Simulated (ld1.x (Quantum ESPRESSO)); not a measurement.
Scattering properties, TM potential for Tl (Z = 81)

* Element: Tl
* Generator: ld1.x (Quantum ESPRESSO) 7.5
* Type: norm-conserving Troullier–Martins (Kleinman–Bylander form)
* Functional: LDA (PZ)
* Relativity: fully relativistic
* Frozen core: [Xe] 4f14
* Valence charge: 13
* Reference configuration: 5d10 6s2 6p1
* Partial waves: 6s (bound): rc 1.95 bohr; 5d (bound): rc 1.45 bohr; 6p (bound): rc 2.40 bohr
* Local potential: the p channel
* Core correction: none

Open shells are filled in proportion to 2j + 1 (rel_dist='average').

The phase is arctan(r·u′/u) with u = r·R(r), unwrapped; energies in Ry, scanned from -3 to 5 Ry. A pole is an energy at which the radial function vanishes at the test radius. The pseudo phase is shifted by a multiple of π to meet the all-electron one at the reference energy, and phase errors are pseudo minus all-electron; the curves can meet again beyond the range given. Levels narrower than the energy grid can be missing from the lists of poles.

**Question.** For each channel, where are the poles, and over which energies does the pseudopotential scatter like the atom?

**Answer.**

```json
{"channel": "s", "radius (bohr)": "2.58", "reference energy (Ry)": "-0.72", "poles, all-electron": "0.91", "poles, pseudo": "0.80, 4.53", "unbroken range about the reference energy with phases within 0.05 rad": "below 1.7", "phase error 1 Ry above the reference energy (rad)": "-0.007"}
{"channel": "p1/2", "radius (bohr)": "2.58", "reference energy (Ry)": "-0.25", "poles, all-electron": "2.16", "poles, pseudo": "2.34", "unbroken range about the reference energy with phases within 0.05 rad": "not even at the reference energy", "phase error 1 Ry above the reference energy (rad)": "+0.139"}
{"channel": "p3/2", "radius (bohr)": "2.58", "reference energy (Ry)": "-0.17", "poles, all-electron": "2.88", "poles, pseudo": "2.34", "unbroken range about the reference energy with phases within 0.05 rad": "not even at the reference energy", "phase error 1 Ry above the reference energy (rad)": "-0.102"}
{"channel": "d3/2", "radius (bohr)": "2.58", "reference energy (Ry)": "-1.24", "poles, all-electron": "-1.04", "poles, pseudo": "-1.04", "unbroken range about the reference energy with phases within 0.05 rad": "below 0.4", "phase error 1 Ry above the reference energy (rad)": "+0.023"}
{"channel": "d5/2", "radius (bohr)": "2.58", "reference energy (Ry)": "-1.08", "poles, all-electron": "-0.84", "poles, pseudo": "-0.84", "unbroken range about the reference energy with phases within 0.05 rad": "below 0.5", "phase error 1 Ry above the reference energy (rad)": "+0.023"}
```

The potential misses its own reference levels by up to 0.8 eV.

Phases in the d5/2 channel:

| E (Ry) | all-electron | pseudo |
| --- | --- | --- |
| -3.00 | 1.332 | 1.336 |
| -2.76 | 1.318 | 1.323 |
| -2.52 | 1.300 | 1.306 |
| -2.28 | 1.276 | 1.283 |
| -2.04 | 1.241 | 1.250 |
| -1.80 | 1.183 | 1.195 |
| -1.56 | 1.058 | 1.074 |
| -1.32 | 0.534 | 0.565 |
| -1.08 | -1.207 | -1.207 |
| -0.84 | -1.574 | -1.568 |
| -0.60 | -1.685 | -1.674 |
| -0.36 | -1.747 | -1.731 |
| -0.12 | -1.793 | -1.771 |
| 0.12 | -1.835 | -1.805 |
| 0.36 | -1.877 | -1.838 |
| 0.60 | -1.926 | -1.872 |
| 0.84 | -1.986 | -1.910 |
| 1.08 | -2.065 | -1.955 |
| 1.32 | -2.175 | -2.010 |
| 1.56 | -2.341 | -2.081 |
| 1.80 | -2.605 | -2.175 |
| 2.04 | -3.009 | -2.308 |
| 2.28 | -3.490 | -2.502 |
| 2.52 | -3.878 | -2.784 |
| 2.76 | -4.127 | -3.155 |
| 3.00 | -4.284 | -3.542 |
| 3.24 | -4.387 | -3.851 |
| 3.48 | -4.460 | -4.066 |
| 3.72 | -4.514 | -4.212 |
| 3.96 | -4.556 | -4.314 |
| 4.20 | -4.589 | -4.388 |
| 4.44 | -4.617 | -4.444 |
| 4.68 | -4.640 | -4.488 |
| 4.92 | -4.661 | -4.524 |

The run behind this took 2.2 s of wall time on one thread (processor not recorded).
